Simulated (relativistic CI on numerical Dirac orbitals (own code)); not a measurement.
## Bh⁹⁰⁺: q coefficients and field-shift factors

Calculated at this level of theory: Dirac-Coulomb-Breit CI, separate exchange-only KLI orbitals for each configuration, derivatives by finite differences, unscaled Slater integrals, QED left out (own radial code, finite nucleus).

Configurations in the expansion (outside the closed core [Ne]): 3s2 3p5, 3s2 3p4 3d, 3s 3p6, 3s 3p5 3d, 3s 3p4 3d2, 3p6 3d, 3p5 3d2, 3p4 3d3. Double excitations out of closed p, d and f shells are left out; levels of such configurations are missing from the list, as are those of other unlisted configurations, and high levels can miss mixing partners.

With x = (α/α₀)² − 1 an excitation energy changes as ω = ω₀ + qx; K = 2q/ω₀ is the relative enhancement. Terms are leading LS components, so labels can repeat. The field-shift factor is F = δν/δ⟨r²⟩ for the transition from the lowest level.

Lowest level 3s2 3p5 2P°_3/2.

```
            Level  ω₀ (cm⁻¹)   q (cm⁻¹)  F (GHz/fm²)
3s2 3p4 3d 2D_3/2    3096671     405300          433
3s2 3p4 3d 4D_5/2    3186242     398100          445
3s2 3p4 3d 2F_7/2    3196035     368700          451
3s2 3p4 3d 4P_1/2    3198946     412200          398
3s2 3p4 3d 2D_3/2    3487705     418600          477
3s2 3p4 3d 2F_7/2    6585471  4.043e+06         1120
3s2 3p4 3d 4F_9/2    6603139  4.029e+06         1150
3s2 3p4 3d 2P_1/2    6740778  4.088e+06          971
3s2 3p4 3d 2D_5/2    6999081  4.083e+06         1140
3s2 3p4 3d 2P_3/2    7095295  4.095e+06         1150
3s2 3p4 3d 2D_5/2    7152624  4.097e+06         1100
  3s2 3p5 2P°_1/2   18343264  3.037e+07       -40300
    3s 3p6 2S_1/2   21158383  3.093e+07      -108000
```

At this charge energies of transitions that change n are usually good to better than 1 %, and those within a shell (Δn = 0) to a few per cent.

(1) Which transition from the lowest level has the largest |K|?

Results:

(1) 3s2 3p5 2P°_1/2 at 18343264 cm⁻¹, K = 3.31.
